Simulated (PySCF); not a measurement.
Al2(mu-OMe)2(OH)4 (C₂H₁₀Al₂O₆), SMILES C[O][Al]([OH])[OH].C[O][Al]([OH])[OH] (of the two monomers; the molecule is their bridged dimer), neutral, multiplicity 1. Atoms are numbered in the order given.

```xyz
20

Al    -0.0028    -0.0070     1.4026
Al     0.0028     0.0070    -1.4026
O     -0.5135     1.0880     0.0075
C     -0.6037     2.5096     0.0223
H     -0.0875     2.8998     0.9123
H     -1.6594     2.8223     0.0392
H     -0.1190     2.9160    -0.8788
O      1.2643     0.8028     2.2233
H      1.3738     0.7329     3.1753
O     -1.1902    -0.7711     2.3717
H     -1.9876    -1.1944     2.0446
O      0.5135    -1.0880    -0.0075
C      0.6037    -2.5096    -0.0223
H      0.0875    -2.8998    -0.9123
H      0.1190    -2.9160     0.8788
H      1.6594    -2.8223    -0.0392
O      1.1902     0.7711    -2.3717
H      1.9876     1.1944    -2.0446
O     -1.2643    -0.8028    -2.2233
H     -1.3738    -0.7329    -3.1753
```

Geometry: B3LYP-D3(BJ)/def2-SVP. The isomer is the one that the SMILES or the coordinates give; other isomers of the formula were not compared. One conformer was computed; it need not be the lowest.

Method: PySCF with PBE/def2-SVP.

ESP charges are fitted to the potential on shells at 1.4 to 2.0 van der Waals radii. Atomic charges (e):

```json
[
 {"atom": "Al1", "IAO": "1.23", "Löwdin": "0.28", "ESP fit": "1.03", "meta-Löwdin": "?"},
 {"atom": "Al2", "IAO": "1.23", "Löwdin": "0.28", "ESP fit": "1.03", "meta-Löwdin": "?"},
 {"atom": "O3", "IAO": "-0.60", "Löwdin": "-0.16", "ESP fit": "-0.41", "meta-Löwdin": "-0.56"},
 {"atom": "C4", "IAO": "-0.19", "Löwdin": "0.08", "ESP fit": "-0.21", "meta-Löwdin": "-0.08"},
 {"atom": "H5", "IAO": "0.15", "Löwdin": "0.03", "ESP fit": "0.13", "meta-Löwdin": "0.11"},
 {"atom": "H6", "IAO": "0.14", "Löwdin": "0.02", "ESP fit": "0.12", "meta-Löwdin": "0.11"},
 {"atom": "H7", "IAO": "0.14", "Löwdin": "0.02", "ESP fit": "0.12", "meta-Löwdin": "0.11"},
 {"atom": "O8", "IAO": "-0.79", "Löwdin": "-0.22", "ESP fit": "-0.80", "meta-Löwdin": "?"},
 {"atom": "H9", "IAO": "0.35", "Löwdin": "0.08", "ESP fit": "0.42", "meta-Löwdin": "?"},
 {"atom": "O10", "IAO": "-0.78", "Löwdin": "-0.22", "ESP fit": "-0.81", "meta-Löwdin": "?"},
 {"atom": "H11", "IAO": "0.35", "Löwdin": "0.08", "ESP fit": "0.41", "meta-Löwdin": "?"},
 {"atom": "O12", "IAO": "-0.60", "Löwdin": "-0.16", "ESP fit": "-0.41", "meta-Löwdin": "-0.56"},
 {"atom": "C13", "IAO": "-0.19", "Löwdin": "0.08", "ESP fit": "-0.21", "meta-Löwdin": "-0.08"},
 {"atom": "H14", "IAO": "0.15", "Löwdin": "0.03", "ESP fit": "0.13", "meta-Löwdin": "0.11"},
 {"atom": "H15", "IAO": "0.14", "Löwdin": "0.02", "ESP fit": "0.12", "meta-Löwdin": "0.11"},
 {"atom": "H16", "IAO": "0.14", "Löwdin": "0.02", "ESP fit": "0.12", "meta-Löwdin": "0.11"},
 {"atom": "O17", "IAO": "-0.78", "Löwdin": "-0.22", "ESP fit": "-0.81", "meta-Löwdin": "?"},
 {"atom": "H18", "IAO": "0.35", "Löwdin": "0.08", "ESP fit": "0.41", "meta-Löwdin": "?"},
 {"atom": "O19", "IAO": "-0.79", "Löwdin": "-0.22", "ESP fit": "-0.80", "meta-Löwdin": "?"},
 {"atom": "H20", "IAO": "0.35", "Löwdin": "0.08", "ESP fit": "0.42", "meta-Löwdin": "?"}
]
```

Complete the blanks. (The exact figures need the calculation; the answer reports its results.)


- Al1, meta-Löwdin: 1.09
- Al2, meta-Löwdin: 1.09
- O8, meta-Löwdin: -0.71
- H9, meta-Löwdin: 0.32
- O10, meta-Löwdin: -0.71
- H11, meta-Löwdin: 0.32
- O17, meta-Löwdin: -0.71
- H18, meta-Löwdin: 0.32
- O19, meta-Löwdin: -0.71
- H20, meta-Löwdin: 0.32
